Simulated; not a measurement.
A trace of molecular dynamics of C2H5ClO2Si (11 atoms, charge 0, multiplicity 1).

Level of theory: UKS PBE/STO-3G.

```yaml
ensemble: NVT, Langevin thermostat
set_temperature: 3000 K
friction: 0.001 /fs
seed: 895147
```

```
time (fs)   T (K)  potential energy less start (eV)
      0.0    2727                             0.000
      8.0   19627                            10.635
     16.0   73358                            25.470
     24.0  119154                            23.608
     32.0  119595                            20.713
     40.0  118294                            23.180
     48.0  114468                            24.459
     56.0  116761                            29.866
     64.0  128450                            44.591
     72.0  137586                            35.633
     80.0  134613                            37.299
     88.0  131509                            38.039
     96.0  130190                            38.903
    104.0  127580                            39.143
    112.0  126944                            39.526
```

Task: Is this trajectory sound?

Result: The temperature shot up to 140000 K, far beyond the bath's, so the integration failed: the time step of 4 fs is too long for the fastest motions that this run met, and the later frames carry no physical meaning.

Run time: 22 min on 1 thread of Intel(R) Xeon(R) Processor @ 2.50GHz (Skylake/Cascade Lake), on a shared host, peak memory 0.14 GiB.
